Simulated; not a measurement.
Species: Lr III. Configuration: [Rn] 5f14 7s1 (the NIST ground configuration). All-electron calculation, non-relativistic Kohn-Sham, PBE, spin-polarised, spherical densities, point nucleus; open shells are filled with parallel spins first (spin-orbit coupling, left out, can overturn this in heavy ions); relativity is left out, which matters for an element this heavy. Program: a radial shooting solver on a logarithmic mesh with Libxc functionals.

Radial electron density D(r) = 4 pi r^2 rho(r):

r (bohr),D(r) (e/bohr),spin D(r)
0.000669,3.879,0.0000871
0.000785,5.216,0.000117
0.0009212,6.984,0.000157
0.001081,9.306,0.000208
0.001259,12.16,0.000272
0.001477,16.01,0.000357
0.001733,20.91,0.000465
0.002034,27.07,0.000600
0.002387,34.68,0.000764
0.002801,43.86,0.000958
0.003287,54.67,0.00118
0.003857,67.00,0.00142
0.004527,80.49,0.00167
0.005312,94.51,0.00189
0.006184,107.4,0.00204
0.007257,119.5,0.00209
0.008516,128.5,0.00197
0.009994,133.6,0.00166
0.01173,134.2,0.00114
0.01376,131.3,0.000499
0.01615,127.2,-0.000105
0.01895,125.6,-0.000398
0.02224,130.2,-0.0000778
0.0261,143.1,0.00103
0.03063,162.4,0.00275
0.03566,181.3,0.00435
0.04185,194.0,0.00501
0.04911,194.1,0.00389
0.05763,183.4,0.00139
0.06762,172.3,-0.000451
0.07936,172.4,0.000761
0.09313,184.6,0.00503
0.1093,195.3,0.00832
0.1282,187.8,0.00588
0.1505,162.4,-0.000715
0.1752,141.1,-0.00250
0.2056,139.6,0.00572
0.2413,150.4,0.0151
0.2831,145.0,0.0116
0.3323,112.2,0.000934
0.3899,73.47,0.00519
0.4576,55.05,0.0246
0.537,56.82,0.0277
0.6302,59.23,0.00299
0.7395,50.89,-0.00924
0.8678,36.65,0.0268
1.01,25.28,0.0784
1.186,17.80,0.0892
1.391,12.88,0.0401
1.633,8.665,-0.00496
1.916,5.043,0.0356
2.248,2.531,0.171
2.639,1.212,0.325
3.096,0.6688,0.409
3.634,0.4305,0.374
4.264,0.2586,0.250
4.964,0.1294,0.128
5.825,0.04675,0.0467
6.836,0.01172,0.0117
8.022,0.001902,0.00190
9.414,0.0001893,0.000189

D(r) has 5 maxima, at r = 0.0111, 0.0453, 0.112, 0.255, 0.610 bohr, and minima at 0.0185, 0.0733, 0.191, 0.480 bohr, inside which lie 1.89, 11.38, 31.48, 61.98 electrons.

The calculation behind this needed 0.39 s of wall time on one thread (processor not recorded).
